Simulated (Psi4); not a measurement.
C₄H₅O₃, doublet, at a GFN2-xTB geometry. Base run: Psi4 1.11 with M06-2X/6-31G.

Input for Psi4:
```
memory 2 GB

molecule mol {
0 2
C    -2.150676    0.743504    0.151588
C    -1.059862    0.084257   -0.575047
C    -0.611038   -1.281564    0.062433
O     0.719859   -1.053799    0.455595
C     1.120418    0.184450    0.105027
O     2.200973    0.621093    0.316026
O     0.137886    0.850479   -0.515300
H    -1.923801    1.400522    0.966900
H    -3.167631    0.573783   -0.135743
H    -1.319826   -0.061935   -1.631342
H    -1.209323   -1.534382    0.942044
H    -0.642221   -2.104057   -0.656431
}

set {
  basis 6-31g
  reference uks
}

energy('m06-2x')
print_variables()
```

The base run was repeated with changes; each row names its change, and settings that it needs were set with it.

```json
[
 {"change": "base", "ΔE vs base (eV)": "0.00", "<S^2>": "0.755", "SCF cycles": "10", "dipole (D)": "6.05", "outcome": "converged"},
 {"change": "charge = 1; multiplicity = 1", "ΔE vs base (eV)": "…", "<S^2>": "0.000", "SCF cycles": "12", "dipole (D)": "-", "outcome": "converged"},
 {"change": "charge = 0; multiplicity = 4", "ΔE vs base (eV)": "6.55", "<S^2>": "3.759", "SCF cycles": "23", "dipole (D)": "3.79", "outcome": "converged"},
 {"change": "charge = 0; multiplicity = 6", "ΔE vs base (eV)": "14.86", "<S^2>": "8.762", "SCF cycles": "19", "dipole (D)": "3.89", "outcome": "converged"},
 {"change": "charge = 2; multiplicity = 2", "ΔE vs base (eV)": "25.82", "<S^2>": "0.788", "SCF cycles": "33", "dipole (D)": "-", "outcome": "converged"},
 {"change": "charge = -1; multiplicity = 1", "ΔE vs base (eV)": "0.05", "<S^2>": "0.000", "SCF cycles": "10", "dipole (D)": "-", "outcome": "converged"},
 {"change": "charge = 1; multiplicity = 3", "ΔE vs base (eV)": "-", "<S^2>": "-", "SCF cycles": "-", "dipole (D)": "-", "outcome": "cut at the time limit"}
]
```

Question: Complete the blanks.

Answer: 
- charge = 1; multiplicity = 1, ΔE vs base (eV): 9.45

Open shells are given as the SCF converged; they aren't shown to be the lowest states, and a large step between rows can be another state.

All states are at the same geometry, so the differences are vertical. Another spin state of an ion may lie lower. Anions depend strongly on diffuse functions, and one that lies above the neutral species isn't bound at this level. A row whose <S^2> is well above S(S+1) is a mixture of spin states.
